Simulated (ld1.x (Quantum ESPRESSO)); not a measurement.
PBE RRKJ dataset for mendelevium (Md), fully relativistic all-electron reference.

```json
{"Element": "mendelevium", "Generator": "ld1.x (Quantum ESPRESSO) 7.5", "Type": "norm-conserving RRKJ (Kleinman–Bylander form)", "Functional": "PBE", "Relativity": "fully relativistic", "Frozen core": "[Xe] 4f14 5d10", "Valence charge": "23", "Reference configuration": "5f13 6s2 6p6 6d0 7s1.75 7p0.25", "Partial waves": "6s (bound): rc 1.75 bohr; 6p (bound): rc 1.60 bohr; 5f (bound): rc 1.40 bohr; 6d (bound, empty): rc 3.70 bohr", "Local potential": "the d channel", "Core correction": "Bessel-smoothed model core inside 1.30 bohr"}
```

Open shells are filled in proportion to 2j + 1 (rel_dist='average').

Occupied shells without a wave of their own: 7p, 7s. They enter only through the test configuration that unscreens the potential, and ld1.x also counts them in the model core charge.

All-electron outer shells of the reference configuration (PBE, scalar-relativistic, ld1.x):

```csv
shell,level (eV),outermost node (bohr),outermost maximum (bohr)
5p,-292.70,0.35,0.60
5d,-142.03,0.37,0.67
6s,-62.56,0.65,1.12
6p,-25.80,0.75,1.38
5f,-5.92,0.36,0.81
7s,-4.42,1.47,3.11
7p,-1.06,1.97,5.00
6d,-0.71,0.89,2.42
```

(1) Is a potential produced?

Results:

(1) No. ld1.x (Quantum ESPRESSO) 7.5 stopped with "compute_phi: phi has nodes before r_c": the RRKJ expansion in Bessel functions gave a pseudo-wave with a node inside its radius. Before that it printed "This function has    1 nodes for 0 < r <    1.584".

The run behind this lasted 0.31 s of wall time on one thread (processor not recorded).
